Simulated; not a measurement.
Computed with an electronic-structure code on PBE0-D4/def2-TZVP structures; ΔE is electronic, products minus reactants. CCSD(T)/CBS is the MP2 limit (def2-TZVPP, def2-QZVPP) plus CCSD(T) − MP2 in def2-TZVPP, frozen cores. This one scheme is used for every species. DFT in def2-TZVPP. B3LYP here is the variant with VWN-RPA as its local correlation; programs differ in this. HSE06 is defined as in plane-wave codes. For Ga outer-core shells are correlated without core-valence functions, which leaves a few kJ/mol of doubt a bond. Scalar relativity is left out up to krypton. Each species was taken in one conformer, which may not be the lowest.

Reaction (formal exchange of groups at the Si–O bond): `N[SiH](O)[GaH2]` + CH₄ → `C[SiH](N)[GaH2]` + H₂O

```json
{"level": "LDA (SPW92)", "ΔE (kJ/mol)": "106.9", "difference from CCSD(T)/CBS": "-0.4"}
{"level": "BLYP-D4", "ΔE (kJ/mol)": "113.9", "difference from CCSD(T)/CBS": "6.6"}
{"level": "PBE0-D4", "ΔE (kJ/mol)": "103.7", "difference from CCSD(T)/CBS": "-3.6"}
{"level": "r2SCAN0-D4", "ΔE (kJ/mol)": "110.9", "difference from CCSD(T)/CBS": "3.6"}
{"level": "CAM-B3LYP-D4", "ΔE (kJ/mol)": "118.1", "difference from CCSD(T)/CBS": "10.8"}
{"level": "ωB97X-V", "ΔE (kJ/mol)": "111.8", "difference from CCSD(T)/CBS": "4.5"}
{"level": "revPBE", "ΔE (kJ/mol)": "105.5", "difference from CCSD(T)/CBS": "-1.8"}
{"level": "PBE0", "ΔE (kJ/mol)": "106.2", "difference from CCSD(T)/CBS": "-1.1"}
{"level": "B3LYP", "ΔE (kJ/mol)": "118.5", "difference from CCSD(T)/CBS": "11.2"}
{"level": "r2SCANh", "ΔE (kJ/mol)": "112.5", "difference from CCSD(T)/CBS": "5.2"}
{"level": "HSE06", "ΔE (kJ/mol)": "106.0", "difference from CCSD(T)/CBS": "-1.3"}
{"level": "RPA@PBE/def2-TZVPP", "ΔE (kJ/mol)": "107.4", "difference from CCSD(T)/CBS": "0.1"}
{"level": "CCSD/def2-SVP", "ΔE (kJ/mol)": "108.7", "difference from CCSD(T)/CBS": "1.4"}
{"level": "MP2/def2-TZVPP", "ΔE (kJ/mol)": "110.7", "difference from CCSD(T)/CBS": "3.4"}
{"level": "SCS-MP2/def2-TZVPP", "ΔE (kJ/mol)": "114.0", "difference from CCSD(T)/CBS": "6.7"}
{"level": "HF/def2-QZVPP", "ΔE (kJ/mol)": "125.6", "difference from CCSD(T)/CBS": "18.3"}
{"level": "CCSD(T)/CBS", "ΔE (kJ/mol)": "107.3", "difference from CCSD(T)/CBS": "0"}
```

Problem. What do rigid-rotor, harmonic-oscillator terms from PBE0-D4/def2-TZVP frequencies (298.15 K, 1 bar) make of the CCSD(T)/CBS value? (Estimate.)

Solution. The program gave: ΔZPE = -2.8 kJ/mol, ΔH = +105.8 kJ/mol, ΔS = 13 J/(mol·K), ΔG = +102.0 kJ/mol.

Largest T1 diagnostic among the species: 0.013.

In def2-TZVPP, CCSD(T) changes the Hartree–Fock value by −16.0 kJ/mol (the triples alone add −1.4 kJ/mol) and MP2 changes it by −14.6 kJ/mol. Leaving LDA and LC-ωPBE aside and taking each functional with its dispersion term where it has one, the values, not all of them listed here, spread over 17.4 kJ/mol, from revPBE-D4 to CAM-B3LYP-D4. The D4 term adds −4.3 kJ/mol with B3LYP and −2.5 kJ/mol with PBE0; it sums over pairs of atoms, weighted by their polarisabilities, and B3LYP, whose exchange is more repulsive, gets the larger term.

CCSD(T)/CBS has its own doubt, a few kJ/mol and more with outer-core shells, so smaller differences from it don't rank the levels.

Wall times of runs on species here (3 to 12 atoms): BLYP-D4/def2-TZVPP single point (4 runs), 0.2 to 2.6 s each on 2 to 4 threads; PBE0-D4/def2-TZVPP single point (4 runs), 0.2 to 4.2 s each on 2 to 4 threads; CCSD(T)/def2-SVP single point (4 runs), 0.15 to 8.5 s each on 2 to 4 threads; LC-wPBE/def2-TZVPP single point (2 runs), 2.1 to 3.4 s each on 4 threads; MP2/def2-QZVPP single point (2 runs), 15 to 30 s each on 4 threads; CCSD(T)/def2-TZVPP single point (4 runs), 0.3 s to 3.9 min each on 2 to 4 threads. They ran on Arm Neoverse V1 or Arm Neoverse V2 (where recorded). Some hosts were shared, so the times are rough. The program was a development build.
